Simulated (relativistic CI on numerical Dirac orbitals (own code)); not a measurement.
## Lv²⁹⁺: q coefficients and field-shift factors

Calculated at this level of theory: Dirac-Coulomb-Breit CI, KLI orbitals optimised for each configuration, derivatives by finite differences, unscaled Slater integrals, QED left out (own radial code, finite nucleus).

Configurations in the expansion (outside the closed core [Xe] 4f14 5d10 6s2): 5f⁷. The list is cut by size and lacks configurations that can hold low levels.

With x = (α/α₀)² − 1 an excitation energy changes as ω = ω₀ + qx; K = 2q/ω₀ is the relative enhancement. Terms are leading LS components, so labels can repeat. The field-shift factor is F = δν/δ⟨r²⟩ for the transition from the lowest level.

Lowest level 5f⁷ ⁴D°7/2.

| Level | ω₀ (cm⁻¹) | q (cm⁻¹) | K | F (GHz/fm²) |
| --- | --- | --- | --- | --- |
| 5f⁷ ⁸S°7/2 | 50343.2 | 57440 | 2.28 | 67.4 |
| 5f⁷ ⁴D°5/2 | 77349.6 | 55600 | 1.44 | 71.1 |
| 5f⁷ ⁴H°9/2 | 78588.2 | 52750 | 1.34 | 68.6 |
| 5f⁷ ⁴K°17/2 | 87967.1 | 52930 | 1.2 | 71.2 |
| 5f⁷ ⁴H°7/2 | 91903.5 | 64700 | 1.41 | 83.2 |
| 5f⁷ ⁴H°11/2 | 94797.3 | 56070 | 1.18 | 75.3 |
| 5f⁷ ⁶P°3/2 | 97524.1 | 66260 | 1.36 | 85.7 |
| 5f⁷ ²I°13/2 | 98862.2 | 55210 | 1.12 | 75.5 |
| 5f⁷ ⁴G°9/2 | 103311.4 | 56150 | 1.09 | 77.1 |
| 5f⁷ ⁴K°15/2 | 108276.8 | 60620 | 1.12 | 82.8 |
| 5f⁷ ⁴D°5/2 | 116837.3 | 63800 | 1.09 | 87.4 |
| 5f⁷ ⁴H°11/2 | 116995.5 | 58020 | 0.992 | 81.8 |
| 5f⁷ ⁸S°7/2 | 121181.3 | 98710 | 1.63 | 123 |
| 5f⁷ ⁴H°13/2 | 125100.2 | 56860 | 0.909 | 82.4 |
| 5f⁷ ⁴G°7/2 | 129771.3 | 65880 | 1.02 | 92.1 |
| 5f⁷ ⁴D°3/2 | 130061.0 | 67360 | 1.04 | 93.5 |
| 5f⁷ ⁴D°1/2 | 139747.5 | 66110 | 0.946 | 94.3 |
| 5f⁷ ⁶D°9/2 | 140520.1 | 99730 | 1.42 | 128 |
| 5f⁷ ²G°9/2 | 144221.0 | 75630 | 1.05 | 105 |
| 5f⁷ ⁶I°17/2 | 149165.4 | 115000 | 1.54 | 145 |
| 5f⁷ ⁶P°5/2 | 149355.8 | 113700 | 1.52 | 143 |
| 5f⁷ ⁶I°11/2 | 151574.9 | 115200 | 1.52 | 146 |
| 5f⁷ ⁶D°7/2 | 153727.8 | 119500 | 1.56 | 150 |

At this charge energies of transitions that change n are usually good to better than 1 %, and those within a shell (Δn = 0) to a few per cent. Terms inside the open d or f shell come out 10 to 20 % too wide with unscaled integrals.
